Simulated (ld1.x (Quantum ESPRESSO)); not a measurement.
## Building the PAW potential for Gd (LDA (PZ), scalar-relativistic).

Input for ld1.x (Quantum ESPRESSO) 7.5:

```
&input
   title='Gd', zed=64., rel=1, dft='PZ', iswitch=3,
   config='[Xe] 4f7 5d1 6s2 6p0',
   nld=4, rlderiv=3.80, eminld=-6.0, emaxld=5.0, deld=0.02
 /
 &inputp
   pseudotype=3, lpaw=.true., tm=.true., lloc=-1, rcloc=2.40,
   nlcc=.true., new_core_ps=.true., rcore=0.55,
   which_augfun='PSQ', rmatch_augfun_nc=.true.,
   file_pseudopw='Gd.UPF', file_wfcaegen='ae.wfc', file_wfcncgen='nc.wfc', file_beta='beta', file_chi='chi', file_wfcusgen='us.wfc'
 /
8
5S  1  0   2.00   0.00  1.80  2.00  0.0
6S  2  0   2.00   0.00  1.80  2.00  0.0
5P  2  1   6.00   0.00  2.25  2.55  0.0
6P  3  1   0.00   0.00  2.25  2.55  0.0
5D  3  2   1.00   0.00  2.85  3.50  0.0
5D  3  2   0.00   3.25  2.85  3.50  0.0
4F  4  3   7.00   0.00  0.95  1.15  0.0
4F  4  3   0.00   0.25  0.95  1.15  0.0
 &test
   configts(1)='4f7 5s2 5p6 5d1 6s2 6p0'
 /
```

Command:

```bash
ld1.x < Gd.in > Gd.out
```

The program printed (shortened: banner, matrices, multipoles, cross overlaps and the repeated all-electron block are left out):

```
Program LD1 v.7.5
     --------------------------- All-electron run ----------------------------

     Gd
     scalar relativistic calculation

     atomic number is 64.00
     dft =PZ   lsd =0 sic =0 latt =0  beta=0.20 tr2=1.0E-14
     Exchange-correlation= PZ
                           (   1   1   0   0   0   0   0)
     mesh =1263 r(mesh) = 101.10069 a.u. xmin = -7.00 dx = 0.01250
     1 Ry =  13.60569312 eV, c = 137.03599908

     n l     nl                  e(Ry)          e(Ha)          e(eV)
     1 0     1S 1( 2.00)     -3679.1661     -1839.5830    -50057.6048
     2 0     2S 1( 2.00)      -607.5625      -303.7813     -8266.3090
     2 1     2P 1( 6.00)      -540.8948      -270.4474     -7359.2493
     3 0     3S 1( 2.00)      -134.6536       -67.3268     -1832.0551
     3 1     3P 1( 6.00)      -114.0014       -57.0007     -1551.0681
     4 0     4S 1( 2.00)       -27.0832       -13.5416      -368.4856
     4 1     4P 1( 6.00)       -20.2712       -10.1356      -275.8031
     3 2     3D 1(10.00)       -86.6799       -43.3400     -1179.3402
     5 0     5S 1( 2.00)        -3.6650        -1.8325       -49.8647
     5 1     5P 1( 6.00)        -2.0109        -1.0055       -27.3597
     4 2     4D 1(10.00)       -10.8465        -5.4233      -147.5748
     4 3     4F 1( 7.00)        -0.6541        -0.3271        -8.8997
     5 2     5D 1( 1.00)        -0.1979        -0.0990        -2.6929
     6 0     6S 1( 2.00)        -0.3142        -0.1571        -4.2748
     6 1     6P 1( 0.00)        -0.1025        -0.0513        -1.3946

     final scf error:  7.9E-15 reached in  28 iterations

     Etot =  -22527.135961 Ry,  -11263.567981 Ha, -306497.298827 eV

     Ekin =   24185.782475 Ry,   12092.891237 Ha,  329064.334288 eV
     Encl =  -54967.718042 Ry,  -27483.859021 Ha, -747873.903351 eV
     Eh   =    8736.690301 Ry,    4368.345151 Ha,  118868.727152 eV
     Exc  =    -481.890695 Ry,    -240.945348 Ha,   -6556.456916 eV

     normalization and overlap integrals

     s(1S/1S) =  1.000000  <r> =   0.0219  <r2> =    0.0007  r(max) =   0.0140
     s(2S/2S) =  1.000000  <r> =   0.0933  <r2> =    0.0103  r(max) =   0.0794
     s(2P/2P) =  1.000000  <r> =   0.0824  <r2> =    0.0083  r(max) =   0.0642
     s(3S/3S) =  1.000000  <r> =   0.2447  <r2> =    0.0684  r(max) =   0.2239
     s(3P/3P) =  1.000000  <r> =   0.2432  <r2> =    0.0685  r(max) =   0.2212
     s(4S/4S) =  1.000000  <r> =   0.5531  <r2> =    0.3454  r(max) =   0.5174
     s(4P/4P) =  1.000000  <r> =   0.5855  <r2> =    0.3900  r(max) =   0.5372
     s(3D/3D) =  1.000000  <r> =   0.2213  <r2> =    0.0575  r(max) =   0.1811
     s(5S/5S) =  1.000000  <r> =   1.3313  <r2> =    1.9951  r(max) =   1.1956
     s(5P/5P) =  1.000000  <r> =   1.5622  <r2> =    2.7765  r(max) =   1.3547
     s(4D/4D) =  1.000000  <r> =   0.6362  <r2> =    0.4697  r(max) =   0.5577
     s(4F/4F) =  1.000000  <r> =   0.8655  <r2> =    0.9885  r(max) =   0.5647
     s(5D/5D) =  1.000000  <r> =   2.8265  <r2> =    9.8750  r(max) =   1.9711
     s(6S/6S) =  1.000000  <r> =   3.9476  <r2> =   17.7174  r(max) =   3.3321
     s(6P/6P) =  1.000000  <r> =   5.5386  <r2> =   35.3255  r(max) =   4.5545

     ------------------------ End of All-electron run ------------------------

     --------------------- Generating PAW atomic setup --------------------

      Generating local potential from pseudized AE potential:
      Matching radius rcloc =   2.4000

      Local pseudo, rcloc= 2.378 Estimated cut-off energy=     4.40 Ry

      Computing core charge for nlcc:

       r > 0.55 : true rho core
      Core charge pseudized with two Bessel functions
      Integrated core pseudo-charge :  21.70
      Wfc-us  5S rcutus= 1.996  Estimated cut-off energy=    13.60 Ry
      Wfc-us  6S rcutus= 1.996  Estimated cut-off energy=    26.83 Ry
      Wfc-us  5P rcutus= 2.563  Estimated cut-off energy=    13.09 Ry
      Wfc-us  6P rcutus= 2.563  Estimated cut-off energy=    24.35 Ry
      Wfc-us  5D rcutus= 3.459  Estimated cut-off energy=     9.68 Ry
      Wfc-us  5D rcutus= 3.459  Estimated cut-off energy=    12.46 Ry
      Wfc-us  4F rcutus= 1.152  Estimated cut-off energy=   119.15 Ry
      Wfc-us  4F rcutus= 1.152  Estimated cut-off energy=   127.74 Ry

     Required augmentation: PSQ   radius:    3.500000

     Q pseudized with Bessel functions
     Expected ecutrho=     680.9189 due to l1=  2   l2=  3

     Estimated PAW energy = -667.876697 Ryd

     ------------------- End of pseudopotential generation -------------------

     Computing logarithmic derivative in   3.79956
     Computing logarithmic derivative in   3.79956
     Computing the partial wave expansion
     R is outside the sphere for l=    0 j= 0.00
     R is outside the sphere for l=    0 j= 0.00
     R is outside the sphere for l=    1 j= 0.00
     R is outside the sphere for l=    1 j= 0.00
     R is outside the sphere for l=    2 j= 0.00
     R is outside the sphere for l=    2 j= 0.00
     R is outside the sphere for l=    3 j= 0.00
     R is outside the sphere for l=    3 j= 0.00

     ---------------------- Testing the pseudopotential ----------------------

     Gd
     scalar relativistic calculation

     atomic number is 64.00   valence charge is 18.00
     dft = SLA  PZ   NOGX NOGC   lsd =0 sic =0 latt =0  beta=0.20 tr2=1.0E-14
     mesh =1263 r(mesh) = 101.10069 xmin = -7.00 dx = 0.01250

     n l     nl             e AE (Ry)        e PS (Ry)    De AE-PS (Ry)
     4 3     4F   1( 7.00)       -0.65411       -0.65393       -0.00018
     1 0     5S   1( 2.00)       -3.66499       -3.66485       -0.00014
     2 1     5P   1( 6.00)       -2.01090       -2.01060       -0.00030
     3 2     5D   1( 1.00)       -0.19792       -0.19792       -0.00000
     2 0     6S   1( 2.00)       -0.31419       -0.31417       -0.00002
     3 1     6P   1( 0.00)       -0.10250       -0.10252        0.00002

     eps = 7.7E-15  iter = 12

     Etot =  -22527.135961 Ry,  -11263.567981 Ha, -306497.298827 eV
     Etotps =  -667.876686 Ry,    -333.938343 Ha,   -9086.925240 eV

     Ekin =     424.698395 Ry,     212.349198 Ha,    5778.316035 eV
     Encl =    -814.405427 Ry,    -407.202713 Ha,  -11080.550316 eV
     Ehrt =     203.720897 Ry,     101.860448 Ha,    2771.764001 eV
     Ecxc =    -481.890551 Ry,    -240.945276 Ha,   -6556.454960 eV
     (Ecc =     -69.116906 Ry,     -34.558453 Ha,    -940.383416 eV)

     ---------------------- End of pseudopotential test ----------------------
```

The ghost test of this file was not conclusive. Its overlap operator is not positive definite in a basis up to 400 Ry (lowest eigenvalue s -0.26, p -3.99), so the file is unfit for use: the generalised eigenproblem breaks down once the basis is large enough, and its test numbers describe a broken file.

Generation and configuration tests took about 3 s on one core of a shared server CPU.

Transferability test of the new file with ld1.x, input:

```
&input
   title='Gd', zed=64., rel=1, dft='PZ', iswitch=2,
   config='[Xe] 4f7 5d1 6s2 6p0'
 /
 &test
   file_pseudo='Gd.UPF', nconf=10,
   configts(1)='4f7 5s2 5p6 5d1 6s2 6p0',
   configts(2)='4f7 5s2 5p6 5d1 6s1 6p0',
   configts(3)='4f7 5s2 5p6 5d1 6s0 6p0',
   configts(4)='4f7 5s2 5p6 5d0 6s0 6p0',
   configts(5)='4f7 5s2 5p6 5d2 6s1 6p0',
   configts(6)='4f8 5s2 5p6 5d0 6s1 6p0',
   configts(7)='4f8 5s2 5p6 5d0 6s2 6p0',
   configts(8)='4f6 5s2 5p6 5d2 6s1 6p0',
   configts(9)='4f7 5s2 5p6 5d1 6s2 6p0', lsdts(9)=1,
   configts(10)='4f7 5s2 5p6 5d1 6s1 6p0', lsdts(10)=1
 /
```

```bash
ld1.x < Gd.test.in > Gd.test.out
```

Pseudopotential blocks of its output, shortened (energy terms left out; the distinct warnings before each block abridged to one line each):

```
     ---------------------- Testing the pseudopotential ----------------------

     n l     nl             e AE (Ry)        e PS (Ry)    De AE-PS (Ry)
     4 3     4F   1( 7.00)       -0.65411       -0.65393       -0.00018
     1 0     5S   1( 2.00)       -3.66499       -3.66485       -0.00014
     2 1     5P   1( 6.00)       -2.01090       -2.01060       -0.00030
     3 2     5D   1( 1.00)       -0.19792       -0.19792       -0.00000
     2 0     6S   1( 2.00)       -0.31419       -0.31417       -0.00002
     3 1     6P   1( 0.00)       -0.10250       -0.10252        0.00002

     eps = 7.1E-15  iter = 12

     Etot =  -22527.135961 Ry,  -11263.567981 Ha, -306497.298826 eV
     Etotps =  -667.876686 Ry,    -333.938343 Ha,   -9086.925241 eV

     ---------------------- End of pseudopotential test ----------------------

          ---------------------- Testing the pseudopotential ----------------------

     n l     nl             e AE (Ry)        e PS (Ry)    De AE-PS (Ry)
     4 3     4F   1( 7.00)       -1.12630       -1.12631        0.00001
     1 0     5S   1( 2.00)       -4.13750       -4.13764        0.00015
     2 1     5P   1( 6.00)       -2.48205       -2.48228        0.00023
     3 2     5D   1( 1.00)       -0.63556       -0.63559        0.00003
     2 0     6S   1( 1.00)       -0.70195       -0.70197        0.00002
     3 1     6P   1( 0.00)       -0.43288       -0.43396        0.00108

     eps = 2.3E-15  iter = 17

     Etot =  -22526.632072 Ry,  -11263.316036 Ha, -306490.443061 eV
     Etotps =  -667.372664 Ry,    -333.686332 Ha,   -9080.067667 eV
     dEtot_ae =       0.503889 Ry
     dEtot_ps =       0.504022 Ry,   Delta E=      -0.000133 Ry

     ---------------------- End of pseudopotential test ----------------------

          ---------------------- Testing the pseudopotential ----------------------

     n l     nl             e AE (Ry)        e PS (Ry)    De AE-PS (Ry)
     4 3     4F   1( 7.00)       -1.67498       -1.67535        0.00036
     1 0     5S   1( 2.00)       -4.68629       -4.68693        0.00064
     2 1     5P   1( 6.00)       -3.02692       -3.02690       -0.00002
     3 2     5D   1( 1.00)       -1.13244       -1.13278        0.00033
     2 0     6S   1( 0.00)       -1.11761       -1.11743       -0.00018
     3 1     6P   1( 0.00)       -0.78848       -0.79586        0.00738  !

     eps = 1.8E-15  iter = 13

     Etot =  -22525.722393 Ry,  -11262.861196 Ha, -306478.066248 eV
     Etotps =  -666.462738 Ry,    -333.231369 Ha,   -9067.687485 eV
     dEtot_ae =       1.413568 Ry
     dEtot_ps =       1.413949 Ry,   Delta E=      -0.000381 Ry

     ---------------------- End of pseudopotential test ----------------------

          Warning: n=2, l=0 expected 1 nodes, found 2
     ---------------------- Testing the pseudopotential ----------------------

     n l     nl             e AE (Ry)        e PS (Ry)    De AE-PS (Ry)
     4 3     4F   1( 7.00)       -2.50124       -2.51343        0.01219  !
     1 0     5S   1( 2.00)       -5.50773       -5.51611        0.00838  !
     2 1     5P   1( 6.00)       -3.82684       -3.82807        0.00123
     3 2     5D   1( 0.00)       -1.82877       -1.83282        0.00405
     2 0     6S   1( 0.00)       -1.65541       -1.71313        0.05772  !
     3 1     6P   1( 0.00)       -1.24837       -1.28880        0.04043  !

     eps = 9.1E-15  iter = 11

     Etot =  -22524.248997 Ry,  -11262.124498 Ha, -306458.019673 eV
     Etotps =  -664.987147 Ry,    -332.493574 Ha,   -9047.611058 eV
     dEtot_ae =       2.886965 Ry
     dEtot_ps =       2.889539 Ry,   Delta E=      -0.002575 Ry

     ---------------------- End of pseudopotential test ----------------------

          ---------------------- Testing the pseudopotential ----------------------

     n l     nl             e AE (Ry)        e PS (Ry)    De AE-PS (Ry)
     4 3     4F   1( 7.00)       -0.55039       -0.54747       -0.00292
     1 0     5S   1( 2.00)       -3.55937       -3.55753       -0.00184
     2 1     5P   1( 6.00)       -1.91208       -1.91271        0.00063
     3 2     5D   1( 2.00)       -0.13978       -0.13950       -0.00028
     2 0     6S   1( 1.00)       -0.28283       -0.28302        0.00020
     3 1     6P   1( 0.00)       -0.08885       -0.08905        0.00019

     eps = 6.6E-15  iter = 12

     Etot =  -22527.005449 Ry,  -11263.502725 Ha, -306495.523121 eV
     Etotps =  -667.745757 Ry,    -333.872878 Ha,   -9085.143852 eV
     dEtot_ae =       0.130512 Ry
     dEtot_ps =       0.130930 Ry,   Delta E=      -0.000418 Ry

     ---------------------- End of pseudopotential test ----------------------

          Warning: n=4, l=3 expected 0 nodes, found 1
     ---------------------- Testing the pseudopotential ----------------------

     n l     nl             e AE (Ry)        e PS (Ry)    De AE-PS (Ry)
     4 3     4F   1( 8.00)       -0.69492       -0.65796       -0.03696  !
     1 0     5S   1( 2.00)       -3.86701       -3.85765       -0.00936  !
     2 1     5P   1( 6.00)       -2.26405       -2.26680        0.00274
     3 2     5D   1( 0.00)       -0.53655       -0.53524       -0.00131
     2 0     6S   1( 1.00)       -0.65424       -0.65462        0.00038
     3 1     6P   1( 0.00)       -0.40516       -0.40464       -0.00053

     eps = 8.2E-15  iter = 13

     Etot =  -22526.953100 Ry,  -11263.476550 Ha, -306494.810880 eV
     Etotps =  -667.668898 Ry,    -333.834449 Ha,   -9084.098134 eV
     dEtot_ae =       0.182861 Ry
     dEtot_ps =       0.207788 Ry,   Delta E=      -0.024928 Ry

     ---------------------- End of pseudopotential test ----------------------

          Warning: n=1, l=0 expected 0 nodes, found 1
     Warning: n=2, l=1 expected 0 nodes, found 1
     ---------------------- Testing the pseudopotential ----------------------

     n l     nl             e AE (Ry)        e PS (Ry)    De AE-PS (Ry)
     4 3     4F   1( 8.00)       -0.22806       -0.19439       -0.03367  !
     1 0     5S   1( 2.00)       -3.39534       -3.38773       -0.00762  !
     2 1     5P   1( 6.00)       -1.79413       -1.79804        0.00391
     3 2     5D   1( 0.00)       -0.11697       -0.11685       -0.00013
     2 0     6S   1( 2.00)       -0.28024       -0.28086        0.00062
     3 1     6P   1( 0.00)       -0.09067       -0.08309       -0.00758  !

     eps = 4.8E-15  iter = 43

     Etot =  -22527.416257 Ry,  -11263.708129 Ha, -306501.112451 eV
     Etotps =  -668.132756 Ry,    -334.066378 Ha,   -9090.409238 eV
     dEtot_ae =      -0.280296 Ry
     dEtot_ps =      -0.256069 Ry,   Delta E=      -0.024227 Ry

     ---------------------- End of pseudopotential test ----------------------

          ---------------------- Testing the pseudopotential ----------------------

     n l     nl             e AE (Ry)        e PS (Ry)    De AE-PS (Ry)
     4 3     4F   1( 6.00)       -1.62217       -1.71462        0.09245  !
     1 0     5S   1( 2.00)       -4.41258       -4.44026        0.02768  !
     2 1     5P   1( 6.00)       -2.69902       -2.69768       -0.00134
     3 2     5D   1( 2.00)       -0.73202       -0.73887        0.00686  !
     2 0     6S   1( 1.00)       -0.73973       -0.74144        0.00172
     3 1     6P   1( 0.00)       -0.45295       -0.46510        0.01215  !

     eps = 9.6E-15  iter = 26

     Etot =  -22525.943035 Ry,  -11262.971518 Ha, -306481.068244 eV
     Etotps =  -666.650976 Ry,    -333.325488 Ha,   -9070.248598 eV
     dEtot_ae =       1.192926 Ry
     dEtot_ps =       1.225711 Ry,   Delta E=      -0.032785 Ry

     ---------------------- End of pseudopotential test ----------------------

          ---------------------- Testing the pseudopotential ----------------------

     n l     nl             e AE (Ry)        e PS (Ry)    De AE-PS (Ry)
     4 3     4F   1( 7.00)       -0.77346       -0.76336       -0.01009  !
     1 0     5S   1( 1.00)       -3.74320       -3.74076       -0.00244
     2 1     5P   1( 3.00)       -2.07312       -2.07386        0.00074
     3 2     5D   1( 1.00)       -0.22616       -0.22621        0.00005
     2 0     6S   1( 1.00)       -0.32855       -0.32865        0.00010
     3 1     6P   1( 0.00)       -0.10917       -0.10936        0.00019
     4 3     4F   2( 0.00)       -0.40218       -0.39470       -0.00747  !
     1 0     5S   2( 1.00)       -3.51404       -3.51126       -0.00279
     2 1     5P   2( 3.00)       -1.89268       -1.89186       -0.00082
     3 2     5D   2( 0.00)       -0.14992       -0.14908       -0.00084
     2 0     6S   2( 1.00)       -0.29025       -0.28998       -0.00027
     3 1     6P   2( 0.00)       -0.09199       -0.09471        0.00271

     eps = 7.8E-15  iter = 12

     Etot =  -22527.806711 Ry,  -11263.903355 Ha, -306506.424843 eV
     Etotps =  -668.543426 Ry,    -334.271713 Ha,   -9095.996696 eV
     dEtot_ae =      -0.670750 Ry
     dEtot_ps =      -0.666740 Ry,   Delta E=      -0.004010 Ry

     ---------------------- End of pseudopotential test ----------------------

          ---------------------- Testing the pseudopotential ----------------------

     n l     nl             e AE (Ry)        e PS (Ry)    De AE-PS (Ry)
     4 3     4F   1( 7.00)       -1.24470       -1.23625       -0.00845  !
     1 0     5S   1( 1.00)       -4.21461       -4.21320       -0.00141
     2 1     5P   1( 3.00)       -2.54444       -2.54691        0.00247
     3 2     5D   1( 1.00)       -0.67537       -0.67545        0.00008
     2 0     6S   1( 1.00)       -0.73451       -0.73465        0.00014
     3 1     6P   1( 0.00)       -0.45579       -0.45785        0.00206
     4 3     4F   2( 0.00)       -0.86877       -0.86276       -0.00600  !
     1 0     5S   2( 1.00)       -3.97887       -3.97711       -0.00176
     2 1     5P   2( 3.00)       -2.35303       -2.35388        0.00085
     3 2     5D   2( 0.00)       -0.55079       -0.54963       -0.00115
     2 0     6S   2( 0.00)       -0.62699       -0.62667       -0.00032
     3 1     6P   2( 0.00)       -0.37378       -0.37305       -0.00073

     eps = 5.4E-15  iter = 20

     Etot =  -22527.344793 Ry,  -11263.672396 Ha, -306500.140128 eV
     Etotps =  -668.081708 Ry,    -334.040854 Ha,   -9089.714699 eV
     dEtot_ae =      -0.208832 Ry
     dEtot_ps =      -0.205021 Ry,   Delta E=      -0.003810 Ry

     ---------------------- End of pseudopotential test ----------------------
```
